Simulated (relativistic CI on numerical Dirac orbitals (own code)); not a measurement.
## Electric-dipole transitions in Md²²⁺

Calculated at this level of theory: Dirac-Coulomb-Breit CI, KLI orbitals optimised for each configuration, model QED (radiative potential, 1s self-energy scaled to tabulated hydrogen-like ionisation energies), unscaled Slater integrals (own radial code, finite nucleus).

CI space (outside the closed core [Kr] 4d10 4f14 5s2): 5p6.5d10.6s, 5p6.5d10.5f, 5p6.5d10.6p, 5p6.5d10.6d, 5p6.5d9.6s.5f, 5p6.5d10.6f, 5p6.5d9.6s2, 5p6.5d10.6g, 5p6.5d10.5g, 5p6.5d9.6s.5g, 5p6.5d10.7s, 5p5.5d10.6s.5f, 5p6.5d9.6s.6p, 5p6.5d10.7p, 5p6.5d10.7d, 5p6.5d9.6s.6d, 5p6.5d10.8s, 5p5.5d10.6s.5g. Double excitations out of closed p, d and f shells are left out; levels of such configurations are missing from the list, as are those of other unlisted configurations, and high levels can miss mixing partners.

| λ vac (Å) | Lower | Upper | A (s⁻¹) | log gf | S velocity/length |
| --- | --- | --- | --- | --- | --- |
| 55.684 | 5p6.5d10.6s 2S_1/2 [1] | 5p6.5d10.7p 2P°_3/2 [71] | 8.06e+11 | 0.18 | 0.54 |
| 60.152 | 5p6.5d10.6s 2S_1/2 [1] | 5p6.5d10.7p 2P°_1/2 [62] | 3.55e+12 | 0.59 | 0.53 |
| 61.459 | 5p6.5d10.6s 2S_1/2 [1] | 5p6.5d9.6s.5f 2P°_3/2 [61] | 8.07e+12 | 1.26 | 0.62 |
| 62.032 | 5p6.5d10.6s 2S_1/2 [1] | 5p6.5d10.7p 2P°_1/2 [59] | 4.54e+12 | 0.72 | 0.66 |
| 75.436 | 5p6.5d9.6s.5f 4P°_3/2 [10] | 5p5.5d10.6s.5f 4D_3/2 [146] | 9.38e+11 | 0.51 | 0.75 |
| 77.874 | 5p6.5d9.6s.5f 4H°_11/2 [13] | 5p5.5d10.6s.5f 4G_9/2 [142] | 5.29e+11 | 0.68 | 0.91 |
| 78.007 | 5p6.5d9.6s.5f 2H°_9/2 [14] | 5p5.5d10.6s.5f 2G_7/2 [143] | 6.04e+11 | 0.64 | 0.90 |
| 78.065 | 5p6.5d9.6s.5f 4H°_13/2 [17] | 5p5.5d10.6s.5f 4G_11/2 [144] | 5.39e+11 | 0.77 | 0.93 |
| 81.603 | 5p6.5d9.6s.5f 4H°_7/2 [35] | 5p6.5d9.6s.5g 4I_9/2 [159] | 9.08e+11 | 0.96 | 0.96 |
| 81.835 | 5p6.5d9.6s.5f 2H°_9/2 [14] | 5p6.5d9.6s.5g 2I_11/2 [131] | 8.55e+11 | 1.01 | 0.98 |
| 81.840 | 5p6.5d9.6s.5f 4G°_9/2 [19] | 5p6.5d9.6s.5g 4H_11/2 [137] | 5.26e+11 | 0.80 | 0.95 |
| 81.895 | 5p6.5d9.6s.5f 2H°_9/2 [36] | 5p6.5d9.6s.5g 4I_11/2 [160] | 6.98e+11 | 0.93 | 0.96 |
| 82.010 | 5p6.5d9.6s.5f 2G°_7/2 [20] | 5p6.5d9.6s.5g 2H_9/2 [138] | 5.68e+11 | 0.76 | 0.96 |
| 82.083 | 5p6.5d9.6s.5f 4H°_11/2 [13] | 5p6.5d9.6s.5g 4I_13/2 [129] | 7.32e+11 | 1.02 | 0.98 |
| 82.596 | 5p6.5d10.5f 2F°_5/2 [2] | 5p6.5d10.5g 2G_7/2 [33] | 9.05e+11 | 0.87 | 0.91 |
| 83.452 | 5p6.5d9.6s.5f 2H°_11/2 [22] | 5p6.5d9.6s.5g 2I_13/2 [133] | 7.24e+11 | 1.02 | 0.99 |
| 83.536 | 5p6.5d9.6s.5f 4H°_13/2 [17] | 5p6.5d9.6s.5g 4I_15/2 [128] | 8.83e+11 | 1.17 | 0.98 |
| 83.545 | 5p6.5d9.6s.5f 2G°_9/2 [47] | 5p6.5d9.6s.5g 2H_11/2 [168] | 8.30e+11 | 1.02 | 0.91 |
| 83.820 | 5p6.5d9.6s.5f 2H°_11/2 [42] | 5p6.5d9.6s.5g 2I_13/2 [162] | 8.93e+11 | 1.12 | 0.96 |
| 83.974 | 5p6.5d9.6s.5f 4G°_11/2 [25] | 5p6.5d9.6s.5g 4H_13/2 [136] | 7.94e+11 | 1.07 | 0.94 |
| 83.991 | 5p6.5d9.6s.5f 2G°_9/2 [28] | 5p6.5d9.6s.5g 2H_11/2 [139] | 6.89e+11 | 0.94 | 0.95 |
| 84.625 | 5p6.5d10.5f 2F°_7/2 [3] | 5p6.5d10.5g 2G_9/2 [34] | 8.89e+11 | 0.98 | 0.91 |
| 133.93 | 5p6.5d10.6p 2P°_1/2 [4] | 5p6.5d10.6d 2D_3/2 [6] | 2.87e+11 | 0.49 | 0.96 |
| 159.35 | 5p6.5d9.6s2 2D_5/2 [8] | 5p6.5d9.6s.6p 2D°_5/2 [70] | 2.40e+11 | 0.74 | 0.87 |
| 162.41 | 5p6.5d9.6s2 2D_5/2 [8] | 5p6.5d9.6s.6p 2F°_7/2 [69] | 2.33e+11 | 0.87 | 0.87 |
| 162.71 | 5p6.5d9.6s2 2D_5/2 [8] | 5p6.5d9.6s.6p 2P°_3/2 [68] | 2.27e+11 | 0.56 | 0.87 |
| 169.58 | 5p6.5d10.6s 2S_1/2 [1] | 5p6.5d10.6p 2P°_3/2 [5] | 9.76e+10 | 0.23 | 0.62 |
| 174.45 | 5p6.5d10.6d 2D_3/2 [6] | 5p6.5d10.6f 2F°_5/2 [58] | 2.22e+11 | 0.78 | 0.95 |
| 187.53 | 5p6.5d10.6d 2D_5/2 [7] | 5p6.5d10.6f 2F°_7/2 [60] | 2.04e+11 | 0.93 | 0.95 |
| 203.54 | 5p6.5d10.6p 2P°_3/2 [5] | 5p6.5d10.6d 2D_5/2 [7] | 1.24e+11 | 0.67 | 0.94 |

Terms are leading LS components. Brackets give the number of a level in order of energy, since labels repeat. The list gives strong lines, with weight on those to low levels, among the lowest 197 of 205 levels, so that lines to higher ones, which can be the strongest, are missing. Levels whose partners in the same complex of configurations lie outside the list can be far off, and so can their lines. Rates are taken at the computed energies, electric ones in the length gauge. A velocity-to-length ratio far from 1 marks an uncertain rate.

At this charge transitions that keep the count of f electrons are usually good to a few per cent. Levels that differ in their count of f electrons can be misplaced by several ten thousand cm⁻¹, since the correlation energy of f electrons is missing or only estimated; rates across such gaps can be off by orders of magnitude.

LS names give the leading component of a level, which can be under half, so a name can repeat, a term be missing and a line seem to break the LS rules.

Cost: the run behind this took 2.9 s (wall time) on one thread of Intel Xeon Platinum 8259CL (Skylake/Cascade Lake). The host was shared, so the time is rough.
